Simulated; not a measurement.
The fermium ion Fm3+, 97 electrons, occupied as [Rn] 5f11. All-electron calculation, scalar-relativistic Kohn-Sham, OLYP, spin-polarised, spherical densities, point nucleus; open shells are filled with parallel spins first (spin-orbit coupling, left out, can overturn this in heavy ions). Program: a radial shooting solver on a logarithmic mesh with Libxc functionals.

Local quantities along the radius. ELF = 1/(1 + alpha^2) is the electron localisation function; alpha = (tau - tau_W)/tau_unif compares the Pauli kinetic energy density with that of the uniform gas (summed over spins); r v_xc is r times the local exchange-correlation potential of spin up (hartree bohr); s = |grad rho|/(2 (3 pi^2)^(1/3) rho^(4/3)) is the reduced gradient; 4 pi r^2 rho is in e/bohr. tau is taken from the large components.

r (bohr)	ELF	alpha	r v_xc	s	4 pi r^2 rho
0.001394	0.999	0.02415	-0.1989	0.8361	51.38
0.001859	0.999	0.03076	-0.2369	0.7599	69.12
0.0025	0.998	0.04178	-0.2836	0.7103	90.66
0.003334	0.996	0.06045	-0.3346	0.6877	113.1
0.004483	0.991	0.09690	-0.3896	0.6897	133.8
0.005979	0.972	0.1708	-0.4402	0.7142	146.7
0.008039	0.895	0.3428	-0.4802	0.7521	148.0
0.01072	0.663	0.7128	-0.4973	0.7591	138.4
0.0143	0.385	1.263	-0.5056	0.6410	129.0
0.01923	0.363	1.325	-0.5946	0.3937	137.7
0.02564	0.587	0.8393	-0.7303	0.2818	169.9
0.03448	0.746	0.5833	-0.8623	0.3502	200.1
0.04598	0.645	0.7425	-0.9284	0.4623	190.3
0.06182	0.367	1.314	-0.9345	0.3979	161.3
0.08245	0.482	1.036	-1.090	0.2012	175.7
0.1109	0.701	0.6539	-1.265	0.3014	196.4
0.1479	0.474	1.054	-1.254	0.4403	150.8
0.1988	0.383	1.269	-1.325	0.1880	129.6
0.2651	0.700	0.6546	-1.541	0.2540	146.8
0.3565	0.539	0.9255	-1.466	0.5190	94.59
0.4754	0.316	1.472	-1.312	0.3440	53.85
0.6392	0.634	0.7602	-1.488	0.3025	50.46
0.8526	0.517	0.9659	-1.467	0.4681	34.58
1.146	0.460	1.083	-1.363	0.5060	19.91
1.529	0.545	0.9142	-1.253	0.7001	10.73
2.055	0.381	1.273	-0.8543	1.336	3.537
2.741	0.080	3.386	-0.5597	2.895	0.6201
3.686	0.003	18.29	-0.6803	8.300	0.04791
4.916	0.000	222.5	-0.2168	33.45	0.001319

On this mesh the ELF has minima near r = 0.017, 0.071, 0.17, 0.48, 0.98 bohr, which separate the shells, and maxima near 0.034 (0.75), 0.11 (0.70), 0.27 (0.70), 0.64 (0.63), 1.5 (0.54).

The run behind this took 0.37 s of wall time on one thread of Arm Neoverse V2. The host was shared with other jobs, which can slow a run.
